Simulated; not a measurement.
Reactions of C2H7GaS, SMILES `CC[S][GaH2]`.

Calculated with an electronic-structure code (gas phase, PBE0-D4/def2-TZVP geometries, no zero-point term in ΔE). CCSD(T)/CBS is the MP2 limit (def2-TZVPP, def2-QZVPP) plus CCSD(T) − MP2 in def2-TZVPP, frozen cores. This one scheme is used for every species, atoms too. For atomizations the MP2-based limit and the directly extrapolated one differ by several kJ/mol either way, and by 10 to 25 for some Ge, Se and Sn compounds, so smaller differences from it don't rank the levels. Functionals use def2-TZVPP. No spin–orbit coupling; open shells (•) take unrestricted orbitals. Spin–orbit coupling would lower the free atoms: a little for C, S; clearly for Ga. For Ga, Se outer-core shells are correlated without core-valence functions, so the limit isn't a true one: a few kJ/mol of doubt a bond, and 10 to 20 or more in all where bonds break to atoms. Scalar relativity is left out up to krypton. One conformer a species, not always the lowest.

```csv
reaction,CCSD(T)/CBS(def2) (kcal/mol)
`CC[S][GaH2]` + `[CH3][AlH][OH]` → `[CH3][AlH][O][GaH2]` + `CCS`,?
`CC[S][GaH2]` + `NC[SeH]` → `CNC[SeH]` + `C[S][GaH2]`,7.7
`CC[S][GaH2]` → 2 C• + Ga• + 7 H• + S•,881.3
`CC[S][GaH2]` + `CBS` → `CCCBS` + `[SH][GaH2]`,-0.7
`CC[S][GaH2]` + H–F → `FC[S][GaH2]` + CH₄,11.0
```

Fill in the missing values. (Estimate.)

The calculation gave: `CC[S][GaH2]` + `[CH3][AlH][OH]` → `[CH3][AlH][O][GaH2]` + `CCS`: +5.4 kcal/mol.

Largest T1 diagnostic: 0.014, for `[CH3][AlH][O][GaH2]`.

Wall-clock times of runs on species here (2 to 14 atoms): PBE0-D4/def2-TZVPP single point (13 runs), 0.15 to 5.5 s each; MP2/def2-QZVPP single point (10 runs), 6.5 to 34 s each; PBE0-D4/def2-TZVP relaxation (13 runs), 0.76 s to 2 min each; PBE0-D4/def2-TZVP vibrational analysis (10 runs), 1.2 s to 1.9 min each. They ran on 2 to 4 threads of various AMD EPYC, Arm Neoverse and Intel Xeon processors (where recorded). Some hosts were shared, and the program was a development build.
